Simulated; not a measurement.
Results of a calculation; reference values are marked as such.
The cobalt ion Co17+, 10 electrons, occupied as [Ne] (the NIST ground configuration).

Code: a radial shooting solver on a logarithmic mesh with Libxc functionals. Model: non-relativistic Kohn-Sham, XLYP, spin-polarised, spherical densities, point nucleus.

Energy parts (eV):
total: -33672.123
kinetic: 33660.318
electron-nucleus: -72898.414
Hartree: 6722.835
exchange-correlation: -1156.861

Orbitals (lengths in bohr, moments of r in powers of bohr; r(max) is where P^2 peaks):
orbital  occ.  eigenvalue (eV)   r(max)
1s          2        -8132.385  0.03748
2s          2        -1459.661   0.2143
2p          6        -1349.697   0.1712
3s          0        -566.5742   0.6049
3p          0        -531.9218   0.5866
3d          0        -481.9499   0.4822

The highest occupied level is 2p at -1349.7 eV. Virial ratio -V/T = 2.00035.

The calculation behind this needed 0.08 s of wall time on one thread (processor not recorded).
